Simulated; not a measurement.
Basis-set extrapolation for `F[C@@H]1CCO[C@H]1F` (PBE0-D4/def2-TZVP geometry, frozen core, the Gaussian-basis code of the program). Multiplicity 1, RHF reference.

|  | def2-TZVPP | def2-QZVPP |
| --- | --- | --- |
| HF | -428.878078 | -428.896769 |
| MP2 correlation | -1.390500 | -1.500648 |
| CCSD(T) correlation | -1.476042 | not run |

Energies in hartree. Use E(X) = E(∞) + A·exp(−7.88·√X) for Hartree–Fock and E(X) = E(∞) + B·X^(−2.97) for correlation, with X = 3 and 4, and add CCSD(T) minus MP2 of the smaller set to the MP2 limit.

Q: What is the CCSD(T) energy at the basis-set limit?

A: HF limit: -428.896769 + (-0.018691) × 0.13774 = -428.89934. MP2 limit: -1.500648 + (-0.110148) × 0.74074 = -1.58224. Higher-order term: -1.476042 − (-1.390500) = -0.08554. Total: -430.56712 hartree, 5.80 eV below CCSD(T)/def2-TZVPP.

Wall-clock times of runs on this molecule (13 atoms): PBE0-D4/def2-TZVPP single point, 1.6 s; CCSD(T)/def2-TZVPP single point, 5.5 min. They ran on 4 threads of AMD EPYC 9R45. The hosts were shared, and the program was a development build.
